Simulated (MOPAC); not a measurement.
MOPAC input (PM3):

```
PM3 FORCE THERMO(298,298) PRECISE LET GEO-OK AUX(PRECISION=9) THREADS=1
Cl2Sn

Sn   -0.00339980 1   -0.01226482 1    0.61153659 1
Cl    1.16943981 1    1.36197047 1   -0.87544360 1
Cl   -1.15933421 1   -1.32551447 1   -0.94228982 1
```

Output:

```
 *******************************************************************************
 **                                                                           **
 **                              MOPAC v23.2.5                                **
 **                                                                           **
 *******************************************************************************
 ** MOPAC's Digital Object Identifier: https://doi.org/10.5281/zenodo.6511958 **
 **                                                                           **
 ** Please cite the open-source release paper for use of this MOPAC version:  **
 ** J. E. Moussa and J. J. P. Stewart (2026)                                  **
 ** MOPAC: An open-source semiempirical molecular orbital program             **
 ** J. Open Source Softw., 11(119), 8025, https://doi.org/10.21105/joss.08025 **
 *******************************************************************************

                              PM3 CALCULATION RESULTS

 *******************************************************************************
 *  PM3        - The PM3 Hamiltonian to be used
 *  GEO-OK     - OVERRIDE INTERATOMIC DISTANCE AND OTHER SAFETY CHECKS
 *  LET        - OVERRIDE SOME SAFETY CHECKS
 *  PRECISE    - TIGHTER CRITERIA TO BE USED
 *  FORCE      - FORCE CALCULATION SPECIFIED
 *  AUX        - OUTPUT AUXILIARY INFORMATION
 *  THERMO     - THERMODYNAMIC QUANTITIES TO BE CALCULATED
 *******************************************************************************
PM3 FORCE THERMO(298,298) PRECISE LET GEO-OK AUX(PRECISION=9) THREADS=1
 Cl2Sn

   ATOM   CHEMICAL          X               Y               Z
  NUMBER   SYMBOL      (ANGSTROMS)     (ANGSTROMS)     (ANGSTROMS)

     1      Sn         -0.00339980  *  -0.01226482  *   0.61153659  *
     2      Cl          1.16943981  *   1.36197047  *  -0.87544360  *
     3      Cl         -1.15933421  *  -1.32551447  *  -0.94228982  *

          CARTESIAN COORDINATES

    NO.       ATOM           X           Y           Z

     1        Sn         -0.0034     -0.0123      0.6115
     2        Cl          1.1694      1.3620     -0.8754
     3        Cl         -1.1593     -1.3255     -0.9423

 Cl: (PM3): J. J. P. STEWART, J. COMP. CHEM. 10, 209 (1989).
 Sn: (PM3): J. J. P. STEWART, J. COMP. CHEM. 12, 320-341 (1991).

           Empirical Formula: Sn Cl2  =     3 atoms

      MOLECULAR POINT GROUP   :   C2v

      RHF CALCULATION, NO. OF DOUBLY OCCUPIED LEVELS = 9

          HEAT OF FORMATION =     -55.519755 KCALS/MOLE

          CARTESIAN COORDINATE DERIVATIVES

   NUMBER  ATOM         X            Y            Z

     1      Sn     -0.008488    -0.009929     0.000000
     2      Cl      0.004525     0.004724     0.000000
     3      Cl      0.003963     0.005205     0.000000

 DIPOLE           X         Y         Z       TOTAL
 POINT-CHG.    -4.601    -5.381     0.000     7.080
 HYBRID         1.438     1.682    -0.000     2.213
 SUM           -3.163    -3.699     0.000     4.867

          GRADIENT NORM =   0.01601

          MOLECULAR WEIGHT =  189.60

          ROTATIONAL CONSTANTS IN CM(-1)

          A =    0.16421880   B =    0.07517527   C =    0.05156850

           PRINCIPAL MOMENTS OF INERTIA IN UNITS OF 10**(-40)*GRAM-CM**2

          A =      170.4601   B =      372.3665   C =      542.8266

          ORIENTATION OF MOLECULE IN FORCE CALCULATION

    NO.       ATOM         X         Y         Z

     1         Sn      -0.3696   -0.4322    0.0000
     2         Cl       1.9703   -0.4322    0.0000
     3         Cl      -0.7329    1.8793   -0.0000

    FIRST DERIVATIVES WILL BE USED IN THE CALCULATION OF SECOND DERIVATIVES

    FOR POINT-GROUP C2v  THERE ARE   4 UNIQUE SYMMETRY FUNCTIONS.


(To convert to Hartree/Bohr^2, multiply by (10^(-21) x N x a0^2)/(4.184 x 627.51) =  0.0642)

           FORCE MATRIX IN MILLIDYNES/ANGSTROM

                 Sn  1      Cl  2      Cl  3
 ------------------------------------------
    Sn    1   2.205214
    Cl    2   1.483744   1.501676
    Cl    3   1.483737   0.106264   1.501676

          HEAT OF FORMATION =     -55.519755 KCALS/MOLE

          ZERO POINT ENERGY       1.009 KCAL/MOL

           NORMAL COORDINATE ANALYSIS (Total motion = 1 Angstrom)

   Root No.       1         2         3

                 1 A1      1 B2      2 A1

                  95.8     303.0     307.1

           1   -0.0962   -0.1406   -0.1069
           2   -0.1125    0.1202   -0.1250
           3    0.0000   -0.0000    0.0000
           4   -0.1024    0.4075    0.4178
           5    0.4135   -0.0000    0.0049
           6   -0.0000    0.0000   -0.0000
           7    0.4244    0.0633   -0.0600
           8   -0.0369   -0.4026    0.4135
           9    0.0000    0.0000   -0.0000

           MASS-WEIGHTED COORDINATE ANALYSIS (NORMAL COORDINATES)

   Root No.       1         2         3

                 1 A1      1 B2      2 A1

                  95.8     303.0     307.1

           1   -0.2665   -0.3849   -0.2949
           2   -0.3116    0.3292   -0.3448
           3    0.0000   -0.0000    0.0000
           4   -0.1550    0.6097    0.6301
           5    0.6260   -0.0000    0.0074
           6   -0.0000    0.0000   -0.0000
           7    0.6425    0.0946   -0.0905
           8   -0.0559   -0.6023    0.6236
           9    0.0000    0.0000   -0.0000

          DESCRIPTION OF VIBRATIONS

 VIBRATION          1    1A1         ATOM PAIR     ENERGY CONTRIBUTION    RADIAL
 FREQUENCY            95.83         Sn1 -- Cl2         +50.0% ( 72.1%)      1.4%
 TRANSITION DIPOLE   1.2852         Sn1 -- Cl3         +50.0% ( 72.1%)      1.4%
 TRAVEL (Ang.)       0.2122
 REDUCED MASS       15.6217
 EFFECTIVE MASS     54.7083
 FORCE CONSTANT      0.0845

 VIBRATION          2    1B2         ATOM PAIR     ENERGY CONTRIBUTION    RADIAL
 FREQUENCY           303.00         Sn1 -- Cl2         +50.0% ( 74.0%)     90.1%
 TRANSITION DIPOLE   3.6223         Sn1 -- Cl3         +50.0% ( 74.0%)     90.1%
 TRAVEL (Ang.)       0.1124
 REDUCED MASS       17.6095
 EFFECTIVE MASS     52.1529
 FORCE CONSTANT      0.9526

 VIBRATION          3    2A1         ATOM PAIR     ENERGY CONTRIBUTION    RADIAL
 FREQUENCY           307.13         Sn1 -- Cl3         +50.0% ( 71.3%)     87.3%
 TRANSITION DIPOLE   2.1718         Sn1 -- Cl2         +50.0% ( 71.3%)     87.3%
 TRAVEL (Ang.)       0.1164
 REDUCED MASS       16.2097
 EFFECTIVE MASS     48.6818
 FORCE CONSTANT      0.9009

      SYMMETRY NUMBER FOR POINT-GROUP C2v =  2

          SYSTEM IS A GROUND STATE

 Cl2Sn

          MOLECULE IS NOT LINEAR

          THERE ARE  3 GENUINE VIBRATIONS IN THIS SYSTEM
          THIS THERMODYNAMICS CALCULATION IS LIMITED TO
          MOLECULES WHICH HAVE NO INTERNAL ROTATIONS

                    CALCULATED THERMODYNAMIC PROPERTIES
                                          *
   TEMP. (K)   PARTITION FUNCTION   H.O.F.    ENTHALPY  HEAT CAPACITY ENTROPY
                                   KCAL/MOL   CAL/MOLE    CAL/K/MOL  CAL/K/MOL

 298.00  VIB.     0.4545D+01                   984.6263     5.2797     6.3128
         ROT.     0.1047D+06                   888.2803     2.9808    25.9506
         INT.     0.4758D+06                  1872.9066     8.2605    32.2633
         TRA.     0.2524D+28                  1480.4672     4.9680    41.6227
         TOT.                      -55.520    3353.3737    13.2285    73.8860

   *: NOTE: HEATS OF FORMATION ARE RELATIVE TO THE
            ELEMENTS IN THEIR STANDARD STATE AT 298K
              (=  Standard Enthalpy of Formation).

            Hvib:  Zero-point energy is not included.
                   frequencies of less than zero cm-1 are not included.
            Hrot = (3/2)RT
            Htra = (3/2)RT + pV = (5/2)RT

            Heat capacity is Cp, not Cv

          For more information, see: HTTP://OpenMOPAC.net/Manual/thermochemistry.html

           FORCE CONSTANT IN CARTESIAN COORDINATES (Millidynes/A)

    ATOM   CHEMICAL       X               Y               Z
   NUMBER   SYMBOL  FORCE CONSTANT  FORCE CONSTANT  FORCE CONSTANT

      1      Sn        1.570756        1.542600        0.000170
      2      Cl        1.499714        0.075444        0.000080
      3      Cl        0.112667        1.462491        0.000080

 **********************
 *                    *
 * JOB ENDED NORMALLY *
 *                    *
 **********************

 == MOPAC DONE ==
```
